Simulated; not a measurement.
Ac13+, 76 electrons, occupied as [Xe] 4f14 5d8 (the NIST ground configuration). Calculated with a radial shooting solver on a logarithmic mesh with Libxc functionals: Dirac Kohn-Sham, BLYP, spin-unpolarised, spherical densities, finite nucleus; open shells fill j = l - 1/2 first; Fermi nuclear charge, rms radius 5.6697 fm.

Spin-orbit splittings of the eigenvalues, e(l+1/2) - e(l-1/2), with zeta = 2 splitting/(2l+1) and mean radii in bohr:

| shell | occ. | splitting (eV) | zeta (eV) | <r> j=l-1/2 | <r> j=l+1/2 |
|---|---|---|---|---|---|
| 2p | 6 | 3251 | 2167 | 0.04832 | 0.05814 |
| 3p | 6 | 742.4 | 494.9 | 0.1455 | 0.1632 |
| 3d | 10 | 153.2 | 61.30 | 0.1410 | 0.1463 |
| 4p | 6 | 190.6 | 127.1 | 0.3362 | 0.3719 |
| 4d | 10 | 35.40 | 14.16 | 0.3702 | 0.3811 |
| 4f | 14 | 8.958 | 2.559 | 0.3742 | 0.3797 |
| 5p | 6 | 45.02 | 30.01 | 0.7341 | 0.8057 |
| 5d | 8 | 7.123 | 2.849 | 0.8903 | 0.9125 |

The run behind this needed 0.15 s of wall time on one thread (processor not recorded).
